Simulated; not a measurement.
Reactions of C2H5AlOS (`OC(S)=[CH][AlH2]`).

Computed with an electronic-structure code on PBE0-D4/def2-TZVP structures; ΔE is electronic, products minus reactants. CCSD(T)/CBS is the MP2 limit (def2-TZVPP, def2-QZVPP) plus CCSD(T) − MP2 in def2-TZVPP, frozen cores. This one scheme is used for every species. Double bonds are as drawn, so ΔE can hold a change between cis and trans. DFT in def2-TZVPP. Elements past krypton have def2 core potentials. For Ge, Se, Sn outer-core shells are correlated without core-valence functions, which leaves a few kJ/mol of doubt a bond. Scalar relativity is left out up to krypton. One conformer a species, not always the lowest.

| reaction | HF/CBS(def2) (kJ/mol) | PBE-D4 (kJ/mol) | CCSD/CBS(def2) (kJ/mol) | PBE0-D4 (kJ/mol) |
| --- | --- | --- | --- | --- |
| `O/C(S)=[CH]/[AlH2]` + `C[SeH]` → `C[Se][AlH2]` + `C=C(O)S` | -98 | -93 | -100 | -95 |
| `O/C(S)=[CH]/[AlH2]` + `C=CCO` → `C=CC[O][AlH2]` + `C=C(O)S` | -122 | -98 | -113 | -100 |
| `O/C(S)=[CH]/[AlH2]` + `[F][GeH3]` → `[F][AlH2]` + `O/C(S)=[CH]\[GeH3]` | -92 | -97 | -111 | -99 |
| `O/C(S)=[CH]/[AlH2]` + `C[BH][AlH2]` → `C[BH][AlH][AlH2]` + `C=C(O)S` | 21 | 9 | 17 | 11 |
| `O/C(S)=[CH]/[AlH2]` + `OC[SiH](F)F` → `F[SiH](F)C[O][AlH2]` + `C=C(O)S` | -128 | -103 | -118 | -105 |
| `O/C(S)=[CH]/[AlH2]` + `[CH3][SnH2][CH3]` → `[CH3][SnH]([CH3])[AlH2]` + `C=C(O)S` | -6 | -12 | -14 | -11 |
| `O/C(S)=[CH]/[AlH2]` + `CCO` → `CC[O][AlH2]` + `C=C(O)S` | -124 | -101 | -115 | -103 |

(1) Give the CCSD(T)/CBS values in the same order. (Best estimate.)

Largest T1 diagnostic: 0.013, for `O/C(S)=[CH]/[AlH2]`.

Results:

(1) The calculation gave: -99, -110, -111, 19, -116, -12, -113 kJ/mol.

Wall-clock times of runs on species here (4 to 13 atoms): PBE-D4/def2-TZVPP single point (17 runs), 0.4 to 5.5 s each; PBE0-D4/def2-TZVP vibrational analysis (12 runs), 3 s to 5.3 min each. They ran on 2 to 4 threads of various AMD EPYC, Arm Neoverse and Intel Xeon processors (where recorded). Some hosts were shared, and the program was a development build.
